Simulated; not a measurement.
Program: an electronic-structure code.

The input (input.yaml):

```yaml
crystal:
  periodic: [false, false, false]
  atoms:
    - { symbol: Mg, position_ang: [-0.828097, -1.046082, -0.624285] }
    - { symbol: Si, position_ang: [1.071498, -0.236943, 0.90164] }
    - { symbol: Cl, position_ang: [-2.261309, -2.300192, -1.751707] }
    - { symbol: H, position_ang: [-0.800314, 2.136755, -0.79033] }
    - { symbol: Cl, position_ang: [-1.659452, 1.45722, -1.454118] }
    - { symbol: H, position_ang: [2.418148, -0.778581, 0.592633] }
    - { symbol: H, position_ang: [1.209909, 1.245594, 0.776651] }
    - { symbol: H, position_ang: [0.849616, -0.47777, 2.349418] }
basis:
  gaussian: { orbitals: "6-31G*" }
hamiltonian:
  xc: { name: BHLYP }
neb:
  order_check: false
  images: 7
  f_tol: 0.03
  max_iterations: 8
  initial_path: linear
  final_atoms:
    - { symbol: Mg, position_ang: [-1.55785384, -0.15163061, -1.27338563] }
    - { symbol: Si, position_ang: [1.06899679, 0.11891876, 0.86913042] }
    - { symbol: Cl, position_ang: [-1.29942044, -2.30053259, -0.88617742] }
    - { symbol: H, position_ang: [0.0089638, 0.557372, -0.09107008] }
    - { symbol: Cl, position_ang: [-2.33662054, 1.7462171, -2.04605177] }
    - { symbol: H, position_ang: [1.9801967, -0.77200416, 0.14147838] }
    - { symbol: H, position_ang: [1.73882617, 1.35528317, 1.29869864] }
```

Run as:

```bash
$ dft run input.yaml --threads 2 --pin off --max-ram 3072MiB --backend cpu --events-out ev --progress --plain --runs-dir out
```

Problem. What does the program answer?

Solution. The input was rejected before any iteration.

```
Error: invalid value for `neb.final_atoms`: lists 7 atoms but crystal.atoms has 8 — the final endpoint must contain the same atoms in the same order
```

Run time: the BHLYP/6-31G* path search behind this (8 atoms in its input) lasted 0.02 s of wall time on 2 threads of AMD EPYC 9R45 (Zen 5). The host was shared, so the time is rough. The program was a development build.
